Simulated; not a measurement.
Born–Oppenheimer molecular dynamics of Cl2H2Sn (5 atoms, charge 0, multiplicity 1). It starts at the highest image of a converged band. Of that band: Neighbouring images differ by up to 1.5 eV, so the band resolves the path poorly. A vibrational analysis at the climbing image gives one clearly imaginary mode, 1252i cm⁻¹: a first-order saddle point.

Computed with an electronic-structure code, RKS PBE-D4/def2-SVP.

```json
{
  "ensemble": "NVE (velocity Verlet)",
  "time step": "0.5 fs",
  "steps asked": "200",
  "starting velocities drawn for": "100 K",
  "seed": "4560"
}
```

First frame:

```xyz
5
Properties=species:S:1:pos:R:3
Sn 0.159 0.468 -0.365
H 0.366 -1.367 0.318
H 1.295 -0.744 -0.810
Cl -2.125 0.182 -0.925
Cl 0.306 1.461 1.782
```

(1) How far do the bonds stretch over the last three quarters of this one trajectory? (Pairs bonded in most of those frames.)

## Answers

(1) 
```json
{"bond": "Sn1–H2", "mean (Å)": "1.809", "spread (Å)": "0.107", "shortest": "1.64", "longest": "2.01"}
{"bond": "Sn1–H3", "mean (Å)": "1.790", "spread (Å)": "0.106", "shortest": "1.60", "longest": "2.00"}
{"bond": "Sn1–Cl4", "mean (Å)": "2.388", "spread (Å)": "0.013", "shortest": "2.37", "longest": "2.41"}
{"bond": "Sn1–Cl5", "mean (Å)": "2.414", "spread (Å)": "0.046", "shortest": "2.33", "longest": "2.48"}
```

Mean temperature of the second half: 2766 K. The conserved energy stayed within 0.28 meV per atom of its start (net change -0.019 meV per atom), so the integration is sound. The system heated up, since it started high on the potential surface and ran downhill. A run of 0.1 ps of so small a system gives no equilibrium averages. The orbitals stay closed-shell, which can raise the energy where a bond breaks towards radicals; this wasn't checked here.

Run time: 6 min on 1 CPU thread of a shared host.
